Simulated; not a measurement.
Results of a calculation; reference values are marked as such.
Np I, 93 electrons, occupied as [Hg] 5f4 6p5.5 6d1.5 7s2 (fractional occupations, a model configuration). Level of theory: scalar-relativistic Kohn-Sham, SCAN, spin-polarised, spherical densities, finite nucleus; open shells are filled with parallel spins first (spin-orbit coupling, left out, can overturn this in heavy ions); meta-GGA in the generalised Kohn-Sham scheme; Fermi nuclear charge, rms radius 5.7436 fm (a radial shooting solver on a logarithmic mesh with Libxc functionals).

Normalised radial functions P(r) = r R(r), r in bohr:

```
   r/bohr * 6p up (the largest magnitude, 0.878, reaches the edge; | marks zero)
 0.000869                             *
  0.00102                             *
 0.001206                             *
 0.001416                             *
 0.001661                             *
 0.001949                             *
 0.002288                             *
 0.002685                             *
  0.00315                             *
 0.003697                             |*
 0.004339                             |*
 0.005132                             |*
 0.006023                             |*
 0.007068                             |*
 0.008294                             | *
 0.009733                             | *
  0.01142                             |  *
   0.0134                             |  *
  0.01573                             |   *
  0.01846                             |   *
  0.02184                             |    *
  0.02562                             |    *
  0.03007                             |    *
  0.03529                             |    *
  0.04141                             |   *
   0.0486                             | *
  0.05703                             *
  0.06692                           * |
  0.07853                         *   |
   0.0929                       *     |
    0.109                      *      |
   0.1279                       *     |
   0.1501                          *  |
   0.1762                             | *
   0.2068                             |     *
   0.2426                             |        *
   0.2847                             |        *
   0.3341                             |     *
   0.3953                            *|
   0.4638                    *        |
   0.5443               *             |
   0.6388               *             |
   0.7496                    *        |
   0.8797                             |*
    1.032                             |           *
    1.211                             |                    *
    1.422                             |                         *
    1.682                             |                          *
    1.973                             |                       *
    2.316                             |                 *
    2.718                             |           *
    3.189                             |      *
    3.743                             |   *
    4.392                             | *
    5.154                             |*
    6.048                             *
    7.155                             *
    8.396                             *
    9.853                             *
    11.56                             *
    13.57                             *
```

6p up: eigenvalue -26.023 eV, 4 radial nodes at r = 0.0586, 0.167, 0.383, 0.868 bohr, <r> = 1.78 bohr, 90 % of the charge inside 2.58 bohr.

The calculation behind this took 0.86 s (wall time) on one thread (processor not recorded).
